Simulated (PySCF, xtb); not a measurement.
CH5Cl2NSi, SMILES CN[SiH](Cl)Cl.

Geometry optimised at PBE0-D3(BJ)/def2-SVP. Other conformers were not sampled.

Method: IEF-PCM-M06-2X/def2-SVP (PySCF).

The values are the electrostatic part of the solvation free energy, E(continuum) − E(gas) at the gas-phase geometry, in a cavity of scaled van der Waals radii (PySCF's table); cavitation and dispersion terms are not included. In vacuum the orbital gap is 10.33 eV. The dipole moment in vacuum is 2.61 D.

Computed values in water (ε = 78.36), ethylethanoate (ε = 5.99), chloroform (ε = 4.71):
| solvent | ε | ΔG(elec) (kcal/mol) | dipole (D) | gap (eV) |
|---|---|---|---|---|
| water | 78.36 | -3.4 | 3.18 | 10.24 |
| ethylethanoate | 5.99 | -2.6 | 3.06 | 10.26 |
| chloroform | 4.71 | -2.4 | 3.03 | 10.27 |

For comparison, GFN2-xTB/ALPB(water) (xtb, at the GFN2-xTB geometry, all terms of that model) gives -2.7 kcal/mol.
